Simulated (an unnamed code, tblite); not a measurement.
Cost and result up the ladder for GaMe2(PH2) (C₂H₈GaP) (12 atoms). The state is a singlet with charge 0. Geometry: PBE0-D4/def2-SVP.

```xyz
12

Ga    0.021    0.045   -0.144
C     1.010   -1.564    0.421
H     1.977   -1.296    0.875
H     1.232   -2.186   -0.463
H     0.442   -2.178    1.136
C    -1.888    0.304    0.275
H    -2.042    0.276    1.366
H    -2.476   -0.526   -0.153
H    -2.291    1.251   -0.111
P     1.104    1.574   -1.527
H     0.579    2.732   -0.875
H     2.333    1.568   -0.799
```

The unnamed code on 4 threads of Arm Neoverse V2 on a shared host; xTB runs through tblite. Times are rough, summed over both states, and most runs start from the orbitals of an earlier one. PBE0-D4/def2-TZVP serves as the yardstick here, not as an exact answer. The other state is a doublet.

The xTB rows come from tblite.

Raw xTB energies of ions are shifted by several eV.

```csv
level,functions,wall time
GFN2-xTB,34,-
GFN1-xTB,42,-
PBE-D4/def2-TZVP (with forces),195,5.4 s
PBE0-D4/def2-TZVP,195,8.1 s
r2SCAN-D4/def2-TZVP,195,12 s
```

(1) Estimate what each level gives for the vertical IE (eV).

Results:

(1) 
```csv
level,vertical IE (eV),difference from PBE0-D4/def2-TZVP (eV)
GFN2-xTB,12.46,3.73
GFN1-xTB,13.13,4.40
PBE-D4/def2-TZVP (with forces),8.60,-0.14
PBE0-D4/def2-TZVP,8.73,0.00
r2SCAN-D4/def2-TZVP,8.63,-0.11
```
